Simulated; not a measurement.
```xyz
9

C    -0.1762   -1.5473    0.7037
Al    0.2219    0.3357    0.6450
F     0.7107    1.1612    1.9817
N     0.0870    1.2815   -0.8362
C     0.0093    1.9573   -1.8191
O    -0.0690    2.6094   -2.7814
H    -1.2112   -1.7324    0.4018
H     0.4586   -2.0982    0.0038
H    -0.0311   -1.9671    1.7006
```

Charge 0, multiplicity 1.

(1) List the r2SCAN/def2-TZVPP orbital energies in eV. (An estimate is asked.)

Answers

(1) Computed: Occupied: -1517.75, -665.40, -516.96, -385.61, -276.57, -272.89, -111.23, -71.59, -71.39, -71.31, -30.14, -29.15, -24.31, -18.19, -14.27, -12.65, -11.76, -11.74, -11.27, -10.52, -10.48, -10.12, -10.01, -8.30, -7.84, -7.62. Lowest empty: -1.19, -0.72, 0.31, 1.27, 1.28, 1.89, 2.70, 2.87.
